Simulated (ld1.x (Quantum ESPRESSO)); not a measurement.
## Building the PAW potential for indium (PBE, scalar-relativistic).

Input for ld1.x (Quantum ESPRESSO) 7.5:

```
&input
   title='In', zed=49., rel=1, dft='PBE', iswitch=3,
   config='[Kr] 4d10 5s2 5p1',
   nld=3, rlderiv=3.80, eminld=-3.0, emaxld=5.0, deld=0.02
 /
 &inputp
   pseudotype=3, lpaw=.true., tm=.true., lloc=-1, rcloc=2.55,
   nlcc=.true., new_core_ps=.true., rcore=1.80,
   which_augfun='BESSEL', rmatch_augfun=1.25,
   file_pseudopw='In.UPF', file_wfcaegen='ae.wfc', file_wfcncgen='nc.wfc', file_beta='beta', file_chi='chi', file_wfcusgen='us.wfc'
 /
6
5S  1  0   2.00   0.00  2.10  2.25  0.0
5S  1  0   0.00   0.70  2.10  2.25  0.0
5P  2  1   1.00   0.00  2.80  3.50  0.0
5P  2  1   0.00   0.20  2.80  3.50  0.0
4D  3  2  10.00   0.00  1.50  2.00  0.0
4D  3  2   0.00   1.70  1.50  2.00  0.0
 &test
   configts(1)='4d10 5s2 5p1'
 /
```

Command:

```bash
ld1.x < In.in > In.out
```

The program printed (shortened: banner, matrices, multipoles, cross overlaps and the repeated all-electron block are left out):

```
Program LD1 v.7.5
     --------------------------- All-electron run ----------------------------

     In
     scalar relativistic calculation

     atomic number is 49.00
     dft =PBE   lsd =0 sic =0 latt =0  beta=0.20 tr2=1.0E-14
     Exchange-correlation= PBE
                           (   1   4   3   4   0   0   0)
     mesh =1241 r(mesh) = 100.30140 a.u. xmin = -7.00 dx = 0.01250
     1 Ry =  13.60569312 eV, c = 137.03599908

     n l     nl                  e(Ry)          e(Ha)          e(eV)
     1 0     1S 1( 2.00)     -2039.9100     -1019.9550    -27754.3892
     2 0     2S 1( 2.00)      -305.4337      -152.7169     -4155.6374
     2 1     2P 1( 6.00)      -274.1375      -137.0687     -3729.8300
     3 0     3S 1( 2.00)       -57.9587       -28.9793      -788.5681
     3 1     3P 1( 6.00)       -47.7106       -23.8553      -649.1352
     4 0     4S 1( 2.00)        -8.7948        -4.3974      -119.6592
     4 1     4P 1( 6.00)        -5.7424        -2.8712       -78.1300
     3 2     3D 1(10.00)       -31.8038       -15.9019      -432.7123
     4 2     4D 1(10.00)        -1.3688        -0.6844       -18.6233
     5 0     5S 1( 2.00)        -0.6035        -0.3017        -8.2110
     5 1     5P 1( 1.00)        -0.1851        -0.0926        -2.5185

     final scf error:  6.6E-15 reached in  26 iterations

     Etot =  -11763.278081 Ry,   -5881.639040 Ha, -160047.551690 eV

     Ekin =   12261.098761 Ry,    6130.549381 Ha,  166820.747093 eV
     Encl =  -28443.021702 Ry,  -14221.510851 Ha, -386987.024767 eV
     Eh   =    4737.642377 Ry,    2368.821188 Ha,   64458.908302 eV
     Exc  =    -318.997517 Ry,    -159.498758 Ha,   -4340.182318 eV

     normalization and overlap integrals

     s(1S/1S) =  1.000000  <r> =   0.0297  <r2> =    0.0012  r(max) =   0.0192
     s(2S/2S) =  1.000000  <r> =   0.1285  <r2> =    0.0195  r(max) =   0.1090
     s(2P/2P) =  1.000000  <r> =   0.1122  <r2> =    0.0154  r(max) =   0.0870
     s(3S/3S) =  1.000000  <r> =   0.3486  <r2> =    0.1390  r(max) =   0.3153
     s(3P/3P) =  1.000000  <r> =   0.3471  <r2> =    0.1399  r(max) =   0.3075
     s(4S/4S) =  1.000000  <r> =   0.8480  <r2> =    0.8143  r(max) =   0.7658
     s(4P/4P) =  1.000000  <r> =   0.9218  <r2> =    0.9725  r(max) =   0.8152
     s(3D/3D) =  1.000000  <r> =   0.3243  <r2> =    0.1250  r(max) =   0.2581
     s(4D/4D) =  1.000000  <r> =   1.1828  <r2> =    1.6828  r(max) =   0.9354
     s(5S/5S) =  1.000000  <r> =   2.6097  <r2> =    7.8334  r(max) =   2.1612
     s(5P/5P) =  1.000000  <r> =   3.7447  <r2> =   16.6771  r(max) =   2.8453

     ------------------------ End of All-electron run ------------------------

     --------------------- Generating PAW atomic setup --------------------

      Generating local potential from pseudized AE potential:
      Matching radius rcloc =   2.5500

      Local pseudo, rcloc= 2.543 Estimated cut-off energy=     3.81 Ry

      Computing core charge for nlcc:

       r > 1.81 : true rho core
      Core charge pseudized with two Bessel functions
      Integrated core pseudo-charge :   4.10
      Wfc-us  5S rcutus= 2.244  Estimated cut-off energy=     8.95 Ry
      Wfc-us  5S rcutus= 2.244  Estimated cut-off energy=    11.35 Ry
      Wfc-us  5P rcutus= 3.519  Estimated cut-off energy=     6.24 Ry
      Wfc-us  5P rcutus= 3.519  Estimated cut-off energy=     7.51 Ry
      Wfc-us  4D rcutus= 1.980  Estimated cut-off energy=    30.63 Ry
      Wfc-us  4D rcutus= 1.980  Estimated cut-off energy=    25.46 Ry

     Required augmentation: BESSEL   radius:    1.250000
     Suggested rho cutoff for augmentation:  62.28 Ry

     Estimated PAW energy = -410.586349 Ryd

     ------------------- End of pseudopotential generation -------------------

     Computing logarithmic derivative in   3.81694
     Computing logarithmic derivative in   3.81694
     Computing the partial wave expansion
     R is outside the sphere for l=    0 j= 0.00
     R is outside the sphere for l=    0 j= 0.00
     R is outside the sphere for l=    1 j= 0.00
     R is outside the sphere for l=    1 j= 0.00
     R is outside the sphere for l=    2 j= 0.00
     R is outside the sphere for l=    2 j= 0.00

     ---------------------- Testing the pseudopotential ----------------------

     In
     scalar relativistic calculation

     atomic number is 49.00   valence charge is 13.00
     dft = SLA  PW   PBX  PBC   lsd =0 sic =0 latt =0  beta=0.20 tr2=1.0E-14
     mesh =1241 r(mesh) = 100.30140 xmin = -7.00 dx = 0.01250

     n l     nl             e AE (Ry)        e PS (Ry)    De AE-PS (Ry)
     3 2     4D   1(10.00)       -1.36879       -1.36879       -0.00000
     1 0     5S   1( 2.00)       -0.60349       -0.60350        0.00000
     2 1     5P   1( 1.00)       -0.18511       -0.18511        0.00000

     eps = 1.5E-16  iter =  4

     Etot =  -11763.278081 Ry,   -5881.639040 Ha, -160047.551690 eV
     Etotps =  -410.586340 Ry,    -205.293170 Ha,   -5586.311746 eV

     Ekin =     220.544694 Ry,     110.272347 Ha,    3000.663421 eV
     Encl =    -415.362747 Ry,    -207.681373 Ha,   -5651.298067 eV
     Ehrt =     103.229226 Ry,      51.614613 Ha,    1404.505172 eV
     Ecxc =    -318.997513 Ry,    -159.498757 Ha,   -4340.182272 eV
     (Ecc =      -4.792783 Ry,      -2.396392 Ha,     -65.209138 eV)

     ---------------------- End of pseudopotential test ----------------------
```

Generation and configuration tests took about 2.4 s on one core of a shared server CPU.
